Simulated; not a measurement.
Program: an electronic-structure code.

The input (input.yaml):

```yaml
crystal:
  periodic: [false, false, false]
  atoms:
    - { symbol: "N", position_ang: [-0.528193, 0.145362, -0.98403] }
    - { symbol: In, position_ang: [0.617217, -0.178539, 1.087684] }
    - { symbol: H, position_ang: [0.063329, -0.079559, -1.780047] }
    - { symbol: H, position_ang: [-1.356639, -0.440874, -1.048018] }
    - { symbol: H, position_ang: [-0.831373, 1.109574, -1.095927] }
    - { symbol: H, position_ang: [-0.702586, 0.311534, 2.112692] }
    - { symbol: H, position_ang: [0.927735, -1.878759, 0.875012] }
    - { symbol: H, position_ang: [1.902708, 0.954262, 0.776734] }
basis:
  gaussian: { orbitals: def2-mTZVP }
hamiltonian:
  xc: r2scan
neb:
  order_check: false
  images: 5
  f_tol: 0.5
  max_iterations: 8
  final_atoms:
    - { symbol: "N", position: [-0.52806062, 0.14512926, -0.98357778] }
    - { symbol: In, position: [0.61552506, -0.17749734, 1.08890105] }
    - { symbol: H, position: [-1.17071067, -0.61806441, -1.17944048] }
    - { symbol: H, position: [-1.07098698, 1.00479493, -0.98338922] }
    - { symbol: H, position: [0.12269769, 0.19928793, -1.76296944] }
    - { symbol: H, position: [-0.80457986, -0.18716055, 2.09775429] }
    - { symbol: H, position: [1.35271522, -1.69718472, 0.66227701] }
    - { symbol: H, position: [1.57559816, 1.2736959, 1.00454457] }
  initial_path: idpp
```

Launched with:

```bash
$ dft run input.yaml --threads 1 --pin off --max-ram 2048MiB --backend cpu --events-out ev --progress --plain --runs-dir out
```

Task: What happens when this is run?

Result: The input was rejected before any iteration.

```
Error: 8 input errors — fix all and re-run
  1. invalid value for `neb.final_atoms`: atom 0 takes position alone, and under basis.gaussian position_ang alone
  2. invalid value for `neb.final_atoms`: atom 1 takes position alone, and under basis.gaussian position_ang alone
  3. invalid value for `neb.final_atoms`: atom 2 takes position alone, and under basis.gaussian position_ang alone
  4. invalid value for `neb.final_atoms`: atom 3 takes position alone, and under basis.gaussian position_ang alone
  5. invalid value for `neb.final_atoms`: atom 4 takes position alone, and under basis.gaussian position_ang alone
  6. invalid value for `neb.final_atoms`: atom 5 takes position alone, and under basis.gaussian position_ang alone
  7. invalid value for `neb.final_atoms`: atom 6 takes position alone, and under basis.gaussian position_ang alone
  8. invalid value for `neb.final_atoms`: atom 7 takes position alone, and under basis.gaussian position_ang alone
```

The r2SCAN/def2-mTZVP path search behind this (8 atoms in its input) lasted 0.03 s of wall time on one thread of Arm Neoverse V1. The host was shared, and the program was a development build.
